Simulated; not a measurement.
CH3BFNO can be A, `O/C=N/BF`, or B, `C=NB(O)F`.

Isolated molecules relaxed with PBE0-D4/def2-TZVP; ΔE leaves out vibrations. CCSD(T)/CBS is the MP2 limit (def2-TZVPP, def2-QZVPP) plus CCSD(T) − MP2 in def2-TZVPP, frozen cores. Functionals use def2-TZVPP. B3LYP here is the variant with VWN-RPA as its local correlation; programs differ in this. Each species was taken in one conformer, which may not be the lowest.

A:

```xyz
8

O     0.615    2.022    0.258
C    -0.140    0.933    0.433
N     0.077   -0.168   -0.098
B    -0.252   -1.483   -0.383
F     0.285   -2.476    0.329
H     1.338    1.786   -0.341
H    -0.967    1.153    1.111
H    -0.957   -1.767   -1.309
```

B:

Z-matrix (Å, degrees):
```
C
N 1 1.251
H 1 1.095 2 120.4
H 1 1.099 2 123.8 3 179.9
B 2 1.426 1 134.3 3 -179.2
F 5 1.330 2 119.4 1 87.5
O 5 1.356 2 123.3 1 -97.9
H 7 0.959 5 113.2 2 2.7
```

Question: Which is lower in electronic energy at CCSD(T)/CBS, and by how much? (An estimate is asked.)

Answer: the program gave: B, by 119.0 kJ/mol.

Question: Give E(B) − E(A) in kJ/mol with BLYP-D4, CCSD(T)/def2-TZVPP, B3LYP, MP2/def2-TZVPP, LDA (SPW92), CCSD(T)/def2-SVP, CCSD/def2-TZVPP. (Estimate.)

Answer: the program gave: BLYP-D4 -101.9, CCSD(T)/def2-TZVPP -118.1, B3LYP -105.8, MP2/def2-TZVPP -115.9, LDA (SPW92) -89.6, CCSD(T)/def2-SVP -116.3, CCSD/def2-TZVPP -120.9. None reverses the order clearly.

Question: Does the order hold for the free energy at 298.15 K (harmonic terms from PBE0-D4)? (Estimate.)

Answer: The calculation gave: Yes: G(B) − G(A) = -116.2 kJ/mol, for one conformer each.

Largest T1 diagnostic: 0.015.

Leaving LDA and LC-ωPBE aside and taking each functional with its dispersion term where it has one, the values, not all of them listed here, spread over 19.4 kJ/mol, from BHLYP-D4 to PBE-D4. LDA lies +5.0 kJ/mol from PBE without D4. From BLYP to BHLYP (50 % exact exchange), in def2-TZVPP and without D4, E(B) − E(A) moves by −14.0 kJ/mol.

Wall-clock times of runs on species here (8 atoms): BLYP-D4/def2-TZVPP single point (2 runs), 1.6 to 2 s each; PBE0-D4/def2-TZVPP single point (2 runs), 1.9 to 2.7 s each; BHLYP-D4/def2-TZVPP single point (2 runs), 2.3 to 2.7 s each; CCSD(T)/def2-SVP single point (2 runs), 3.3 to 4.1 s each; PBE0-D4/def2-TZVP relaxation (2 runs), 30 to 38 s each; PBE0-D4/def2-TZVP vibrational analysis (2 runs), 85 s to 1.8 min each. They ran on 2 threads of Arm Neoverse V1 or Arm Neoverse V2. The hosts were shared, and the program was a development build.
